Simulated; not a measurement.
Th+, 89 electrons, occupied as [Rn] 6d1 7s2 (the NIST ground configuration).

All-electron calculation, scalar-relativistic Kohn-Sham, LDA (Slater exchange, Perdew-Wang correlation), spin-polarised, spherical densities, finite nucleus; open shells are filled with parallel spins first (spin-orbit coupling, left out, can overturn this in heavy ions); Fermi nuclear charge, rms radius 5.7848 fm. Program: a radial shooting solver on a logarithmic mesh with Libxc functionals.

Energy parts (hartree):
total: -26419.9366
kinetic: 30751.8620
electron-nucleus: -66579.8755
Hartree: 9847.8951
exchange-correlation: -439.8182

Orbitals (lengths in bohr, moments of r in powers of bohr):
| orbital | occ. | eigenvalue (hartree) | <r> | <1/r> |
|---|---|---|---|---|
| 1s up | 1 | -4036.390 | 0.01411 | 117.8 |
| 1s down | 1 | -4036.390 | 0.01411 | 117.8 |
| 2s up | 1 | -748.8667 | 0.05927 | 27.76 |
| 2s down | 1 | -748.8661 | 0.05927 | 27.76 |
| 2p up | 3 | -627.4787 | 0.05488 | 23.48 |
| 2p down | 3 | -627.4782 | 0.05488 | 23.48 |
| 3s up | 1 | -187.9020 | 0.1529 | 10.25 |
| 3s down | 1 | -187.9017 | 0.1529 | 10.25 |
| 3p up | 3 | -153.9910 | 0.1566 | 9.041 |
| 3p down | 3 | -153.9907 | 0.1566 | 9.041 |
| 3d up | 5 | -123.4061 | 0.1422 | 8.412 |
| 3d down | 5 | -123.4057 | 0.1422 | 8.412 |
| 4s up | 1 | -47.41707 | 0.3321 | 4.468 |
| 4s down | 1 | -47.41653 | 0.3321 | 4.468 |
| 4p up | 3 | -36.32019 | 0.3567 | 3.952 |
| 4p down | 3 | -36.31964 | 0.3567 | 3.952 |
| 4d up | 5 | -24.77140 | 0.3709 | 3.569 |
| 4d down | 5 | -24.77077 | 0.3709 | 3.569 |
| 4f up | 7 | -12.39780 | 0.3703 | 3.221 |
| 4f down | 7 | -12.39713 | 0.3702 | 3.221 |
| 5s up | 1 | -10.67771 | 0.6972 | 1.998 |
| 5s down | 1 | -10.67602 | 0.6972 | 1.998 |
| 5p up | 3 | -7.28191 | 0.7847 | 1.727 |
| 5p down | 3 | -7.28024 | 0.7847 | 1.727 |
| 5d up | 5 | -3.62206 | 0.9291 | 1.421 |
| 5d down | 5 | -3.62017 | 0.9288 | 1.421 |
| 6s up | 1 | -1.97166 | 1.530 | 0.8597 |
| 6s down | 1 | -1.96378 | 1.527 | 0.8618 |
| 6p up | 3 | -1.13737 | 1.863 | 0.6937 |
| 6p down | 3 | -1.12459 | 1.858 | 0.6964 |
| 6d up | 1 | -0.36370 | 2.839 | 0.4482 |
| 6d down | 0 | -0.34712 | 2.860 | 0.4462 |
| 7s up | 1 | -0.38400 | 3.678 | 0.3426 |
| 7s down | 1 | -0.37096 | 3.720 | 0.3380 |

The highest occupied level is 6d up at -9.897 eV. For comparison, the ionisation energy in NIST's Atomic Spectra Database is 12.1 eV (measured). In exact Kohn-Sham theory the highest level is minus the ionisation energy, but local and semilocal functionals leave it too shallow, through self-interaction and a potential that decays too fast; potentials with the right tail come closer. The density falls to 0.001 e/bohr^3 at r = 5.09 bohr. The spin density at the nucleus is -0.597 e/bohr^3 (1s -0.026, 2s -0.234, 3s -0.021, 4s 0.118, 5s -0.113, 6s -7.012, 7s 6.691). Summed over all electrons, <r^2> = 88.75 bohr^2, which gives a Langevin (diamagnetic) susceptibility term of -70.3 x 10^-6 cm^3/mol. The electron density at the nucleus is 5.703e+06 e/bohr^3 (large components only). Spin moment in Bohr magnetons: 1.

The run behind this took 0.4 s on one thread (processor not recorded).
